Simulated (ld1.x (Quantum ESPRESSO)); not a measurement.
Ra (Z = 88): what ld1.x (Quantum ESPRESSO) 7.5 does with a changed input

Command:

```bash
ld1.x < Ra.in > Ra.out
```

Input:

```
&input
   title='Ra', zed=88., rel=2, dft='PZ', iswitch=3,
   config='[Rn] 6d0 7s2 7p0',
   nld=3, rlderiv=4.55, eminld=-2.0, emaxld=5.0, deld=0.02
 /
 &inputp
   pseudotype=2, tm=.true., lloc=0,
   nlcc=.false.,
   file_pseudopw='Ra.UPF', file_wfcaegen='ae.wfc', file_wfcncgen='nc.wfc', file_beta='beta', file_chi='chi'
 /
3
7P  2  1   0.00   0.00  4.20  4.20  0.0
6D  3  2   0.00   0.00  4.20  4.20  0.0
7S  1  0   2.00   0.00  4.20  4.20  0.0
 &test
   configts(1)='6d0 7s2 7p0'
 /
```

This is an input that runs to its end, with one change: rel changed from 1 to 2.

Q: How does the run end?

A: The program runs through. The occupied levels of the test differ from the all-electron ones by at most 0.00000 Ry (unchanged input: 0.00000 Ry).

```

     ------------------- End of pseudopotential generation -------------------

 classical turning point too close to mesh           7           0          -1
 classical turning point too close to mesh           7           1           1
 classical turning point too close to mesh           7           1          -2
     Computing logarithmic derivative in   4.55594
     Computing logarithmic derivative in   4.55594
     Computing the partial wave expansion
       no projector for channel:   0
     R is outside the sphere for l=    1 j= 0.50
     R is outside the sphere for l=    1 j= 1.50

     ---------------------- Testing the pseudopotential ----------------------

     Ra
     dirac relativistic calculation

     atomic number is 88.00   valence charge is  2.00
     dft =PZ   lsd =0 sic =0 latt =0  beta=0.20 tr2=1.0E-14
     mesh =1287 r(mesh) =  99.25211 xmin = -7.00 dx = 0.01250

     n l  j  nl             e AE (Ry)       e PS (Ry)    De AE-PS (Ry)
     3 2 1.5 6D   1( 0.00)       -0.11642       -0.11642       -0.00000
     3 2 2.5 6D   1( 0.00)       -0.09874       -0.09874        0.00000
     1 0 0.5 7S   1( 2.00)       -0.25152       -0.25152        0.00000
     2 1 0.5 7P   1( 0.00)       -0.10038       -0.10038       -0.00000
     2 1 1.5 7P   1( 0.00)       -0.07058       -0.07057       -0.00000

     eps = 1.1E-15  iter =  7

     Etot =  -50074.797830 Ry,  -25037.398915 Ha, -681302.332476 eV
     Etotps =    -1.136669 Ry,      -0.568334 Ha,     -15.465163 eV

     Ekin =       0.266873 Ry,       0.133437 Ha,       3.630993 eV
     Encl =      -1.724101 Ry,      -0.862051 Ha,     -23.457592 eV
     Ehrt =       0.767432 Ry,       0.383716 Ha,      10.441440 eV
     Ecxc =      -0.446872 Ry,      -0.223436 Ha,      -6.080005 eV

     ---------------------- End of pseudopotential test ----------------------
```

Timing: of two timed runs behind this, the shorter took 0.72 s of wall time and the longer 2.7 s, on one thread (processor not recorded).
